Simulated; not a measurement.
One change: `C[O][Ti]1234([Cl])([N](C)C)[C@H]5[C@@H]1[C@@H]2[C@@H]3[C@H]54` becomes `C[O][Hf]1234([Cl])([N](C)C)[C@H]5[C@@H]1[C@@H]2[C@@H]3[C@H]54`.

PBE0-D4/def2-TZVP geometries, multiplicity 1. Each molecule was computed in one conformer, which needn't be the lowest.

Elements past krypton have def2 core potentials. Scalar relativity is left out up to krypton.

```
                                        property  `C[O][Ti]1234([Cl])([N](C)C)[C@H]5[C@@H]1[C@@H]2[C@@H]3[C@H]54`
             HOMO energy (B3LYP/def2-TZVPP) / eV                                                            -6.00
size of the dipole moment (B3LYP/def2-TZVPP) / D                                                             3.83
               HOMO energy (PBE/def2-TZVPP) / eV                                                            -5.06
              HOMO energy (PBE0/def2-TZVPP) / eV                                                            -6.19
           HOMO energy (ωB97M-V/def2-TZVPP) / eV                                                            -8.32
           LUMO energy (ωB97M-V/def2-TZVPP) / eV                                                             0.80
```

Task: Give the same properties after the change, and the shifts. (Best estimate.)

Result: Computed: 
```csv
property,`C[O][Hf]1234([Cl])([N](C)C)[C@H]5[C@@H]1[C@@H]2[C@@H]3[C@H]54`,shift
HOMO energy (B3LYP/def2-TZVPP) / eV,-5.93,0.07
size of the dipole moment (B3LYP/def2-TZVPP) / D,3.35,-0.48
HOMO energy (PBE/def2-TZVPP) / eV,-4.96,0.10
HOMO energy (PBE0/def2-TZVPP) / eV,-6.13,0.06
HOMO energy (ωB97M-V/def2-TZVPP) / eV,-8.30,0.02
LUMO energy (ωB97M-V/def2-TZVPP) / eV,1.47,0.67
```

With PBE0 the HOMO rises by 0.06 eV and the LUMO rises by 0.96 eV, so the gap widens by about 0.90 eV. PBE moves the HOMO by 0.10 eV and ωB97M-V by 0.02 eV. Dipoles are sizes alone; their direction can turn.

B3LYP here is the variant with VWN-RPA as its local correlation; programs differ in this.

Positive LUMOs are unbound, so they and the gaps depend on the basis.

Wall-clock times of runs on species here (26 atoms): PBE0-D4/def2-TZVPP single point (2 runs), 2.6 to 7 s each; B97M-V/def2-TZVPP single point (2 runs), 3.7 to 10 s each; wB97M-V/def2-TZVPP single point (2 runs), 5.5 to 11 s each; PBE0-D4/def2-TZVP relaxation (2 runs), 63 to 75 s each. They ran on one NVIDIA H100 GPU, with 11 threads of AMD EPYC 7R13. The hosts were shared, so the times are rough. The program was a development build.
